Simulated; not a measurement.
The same hydrogenolysis along the group F, Cl, Br.

Gas-phase electronic energies from the program, PBE0-D4/def2-TZVP geometries. CCSD(T)/CBS adds triple-zeta CCSD(T) − MP2 to the extrapolated MP2 energy (def2 sets, frozen cores). This one scheme is used for every species. Functionals use def2-TZVPP. For Br outer-core shells are correlated without core-valence functions, which leaves a few kJ/mol of doubt a bond. Scalar relativity is left out up to krypton. Each species was taken in one conformer, which may not be the lowest.

| reaction | CCSD(T)/CBS(def2) (kcal/mol) |
| --- | --- |
| `CO[Si](C)(N)F` + H₂ → `CO[SiH](N)F` + CH₄ | -3.7 |
| `CO[Si](C)(N)Cl` + H₂ → `CO[SiH](N)Cl` + CH₄ | ? |
| `CO[Si](C)(N)Br` + H₂ → `CO[SiH](N)Br` + CH₄ | -2.6 |

Fill in the missing values. (An estimate is asked.)

The calculation gave: `CO[Si](C)(N)Cl` + H₂ → `CO[SiH](N)Cl` + CH₄: -2.8 kcal/mol.

Largest T1 diagnostic: 0.011, for `CO[SiH](N)F`.

Wall-clock times of runs on species here: PBE0-D4/def2-TZVP vibrational analysis (4 runs), 0.15 s to 2.7 min each. They ran on 2 to 4 threads of Arm Neoverse V1 (where recorded). Some shared hosts; development build.
